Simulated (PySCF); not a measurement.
Choosing a molecule for a target property.

Species are written as SMILES; each is one conformer at its optimised geometry, gas phase (atoms past krypton carry core potentials, spin–orbit coupling is left out); the electronic structure was computed with PySCF and density fitting.

The conformers computed, where there is a choice (atom-mapped SMILES and torsion angles):
- `[F:1][CH2:2][BH2-:3][PH3+:4]`: F1–C2–B3–P4 -1°
- `[CH2:1]=[N:2][SiH2:3][O:4][CH3:5]`: C1–N2–Si3–O4 126°, N2–Si3–O4–C5 58°
- `[CH3:1][Si:2]([CH3:3])([Cl:4])[Si:5]([CH3:6])([CH3:7])[Cl:8]`: C1–Si2–Si5–C6 76°
- `[CH3:1][CH2:2]/[CH:3]=[CH:4]\[SiH2:5][NH:6][SiH2:7][CH3:8]`: C1–C2–C3–C4 -122°, C3–C4–Si5–N6 145°, C4–Si5–N6–Si7 117°, Si5–N6–Si7–C8 -110°
- `[CH3:1]/[CH:2]=[N:3]\[SiH2:4][OH:5]`: C2–N3–Si4–O5 -137°, H–O5–Si4–N3 -40°
- `[CH3:1][CH2:2][C@@H:3]1[CH2:4][C@H:5]1[GaH2-:6][NH3+:7]`: C1–C2–C3–C4 152°, C4–C5–Ga6–N7 132°

The conformers of `CCC[Si@H]1CC[SiH2]N1` aren't listed.

Question: Wanted: static isotropic polarisability between 70 au and 120 au (CAM-B3LYP/def2-SVPD) and HOMO energy above -7.93 eV (CAM-B3LYP/def2-SVPD), at PBE0-D3(BJ)/def2-SVP geometries. Which candidate meets both?
A. `C=N[SiH2]OC`
B. `Cc1cccc(C)c1C`
C. `C[Si](C)(Cl)[Si](C)(C)Cl`
D. `[NH+]#[C-]->[Mo](<-[C-]#[O+])(<-[C-]#[O+])(<-[C-]#[O+])(<-[C-]#[O+])<-[C-]#[O+]`
E. `[NH]=[Mo](=[NH])([NH2])[NH2]`
F. `FC[BH2-][PH3+]`
G. `N1[SiH2]CC[Si@@H]1CCC`

Answer: B. Computed values:
```csv
species,static isotropic polarisability,HOMO energy
FC[BH2-][PH3+],58.1 au,-9.58 eV
C=N[SiH2]OC,62.9 au,-8.62 eV
[NH]=[Mo](=[NH])([NH2])[NH2],77.2 au,-7.98 eV
Cc1cccc(C)c1C,105.7 au,-7.88 eV
N1[SiH2]CC[Si@@H]1CCC,117.2 au,-8.39 eV
C[Si](C)(Cl)[Si](C)(C)Cl,128.6 au,-8.75 eV
[NH+]#[C-]->[Mo](<-[C-]#[O+])(<-[C-]#[O+])(<-[C-]#[O+])(<-[C-]#[O+])<-[C-]#[O+],148.5 au,-7.72 eV
```

Question: Wanted: lowest singlet excitation between 4.1 eV and 6 eV (TDDFT CAM-B3LYP/def2-SVPD) and dipole moment below 1 D (CAM-B3LYP/def2-SVPD), at PBE0-D3(BJ)/def2-SVP geometries. Which candidate meets both?
A. `C/C=N\[SiH2]O`
B. `FC[BH2-][PH3+]`
C. `CC/C=C\[SiH2]N[SiH2]C`
D. `Cl[Si](C)(C)[Si](Cl)(C)C`
E. `CC[C@@H]1C[C@H]1[GaH2-][NH3+]`
F. `Cc1cccc(C)c1C`
G. `C=N[SiH2]OC`

Answer: F. Computed values:
```
                      species  lowest singlet excitation  dipole moment
                  C=N[SiH2]OC                    4.06 eV         1.12 D
                C/C=N\[SiH2]O                    4.22 eV         2.60 D
                Cc1cccc(C)c1C                    5.29 eV         0.73 D
CC[C@@H]1C[C@H]1[GaH2-][NH3+]                    5.92 eV         4.57 D
        CC/C=C\[SiH2]N[SiH2]C                    6.06 eV         1.55 D
     Cl[Si](C)(C)[Si](Cl)(C)C                    6.47 eV         3.45 D
               FC[BH2-][PH3+]                    7.41 eV         2.96 D
```

Question: Wanted: electronic spatial extent ⟨r²⟩ about the centre of nuclear charge between 1000 bohr² and 2000 bohr² (CAM-B3LYP/def2-SVPD) and lowest triplet excitation (Tamm–Dancoff) above 4 eV (TDA CAM-B3LYP/def2-SVPD), at PBE0-D3(BJ)/def2-SVP geometries. Which candidate meets both?
A. `CC[C@@H]1C[C@H]1[GaH2-][NH3+]`
B. `CC1=CC=CC(C)=C1C`
C. `C/C=N\[SiH2]O`
D. `C=N[SiH2]OC`
E. `CC/C=C\[SiH2]N[SiH2]C`
F. `FC[BH2-][PH3+]`

Answer: A. Computed values:
```
                      species  electronic spatial extent ⟨r²⟩ about the centre of nuclear charge  lowest triplet excitation (Tamm–Dancoff)
               FC[BH2-][PH3+]                                                          453 bohr²                                   7.14 eV
                  C=N[SiH2]OC                                                          644 bohr²                                   3.45 eV
                C/C=N\[SiH2]O                                                          691 bohr²                                   3.68 eV
             CC1=CC=CC(C)=C1C                                                         1239 bohr²                                   3.96 eV
CC[C@@H]1C[C@H]1[GaH2-][NH3+]                                                         1494 bohr²                                   5.79 eV
        CC/C=C\[SiH2]N[SiH2]C                                                         2735 bohr²                                   4.10 eV
```

Question: Wanted: vertical ionisation energy above 8.8 eV (ΔSCF CAM-B3LYP/def2-SVPD) and HOMO–LUMO gap below 8.8 eV (CAM-B3LYP/def2-SVPD), at PBE0-D3(BJ)/def2-SVP geometries. Which candidate meets both?
A. `Cc1cccc(C)c1C`
B. `C1[C@H]([C@@H]1CC)[GaH2-][NH3+]`
C. `CCC[Si@H]1CC[SiH2]N1`
D. `FC[BH2-][PH3+]`
E. `C=N[SiH2]OC`
F. `[NH+]#[C-]->[Mo](<-[C-]#[O+])(<-[C-]#[O+])(<-[C-]#[O+])(<-[C-]#[O+])<-[C-]#[O+]`

Answer: E. Computed values:
```
                                                                        species  vertical ionisation energy  HOMO–LUMO gap
[NH+]#[C-]->[Mo](<-[C-]#[O+])(<-[C-]#[O+])(<-[C-]#[O+])(<-[C-]#[O+])<-[C-]#[O+]                     8.04 eV        7.23 eV
                                                                  Cc1cccc(C)c1C                     8.47 eV        8.91 eV
                                                C1[C@H]([C@@H]1CC)[GaH2-][NH3+]                     8.67 eV        8.41 eV
                                                           CCC[Si@H]1CC[SiH2]N1                     8.98 eV        9.55 eV
                                                                    C=N[SiH2]OC                     9.47 eV        8.73 eV
                                                                 FC[BH2-][PH3+]                    10.55 eV       10.30 eV
```

Timing: 10 timed runs behind this (TDDFT CAM-B3LYP/def2-SVPD; inputs of 11 to 23 atoms) needed 36 s to 26 min of wall time each (median 3.8 min), on one thread of various AMD EPYC and Intel Xeon processors (where recorded). Some hosts were shared, so the times are rough.
